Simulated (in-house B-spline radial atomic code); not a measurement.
Whole-atom quantities along the 89-electron series, configuration [Rn] 5f3. Computed with an all-electron radial atomic-structure program (B-spline basis): non-relativistic Hartree-Fock, average of the configuration, point nuclei.

This level leaves out relativity, spin-orbit splitting included, which matters for heavy ions.

| ion | Z | E/Z² (Eh) | Σ<r²> (bohr²) | n(0)/Z³ (bohr⁻³) | Lamb diamagnetic shielding (ppm) | repulsion over attraction |
| --- | --- | --- | --- | --- | --- | --- |
| U3+ | 92 | -3.032 | 54.89 | 0.72168 | 11733.3 | 0.15601 |
| Np4+ | 93 | -3.0441 | 50.141 | 0.72197 | 11897.1 | 0.15522 |
| Pu5+ | 94 | -3.0561 | 46.219 | 0.72226 | 12060.6 | 0.15441 |
| Am6+ | 95 | -3.0679 | 42.893 | 0.72255 | 12223.8 | 0.15357 |

Time and hardware: 4 timed runs behind this needed 0.1 to 0.12 s of wall time each, on one thread (processor not recorded).
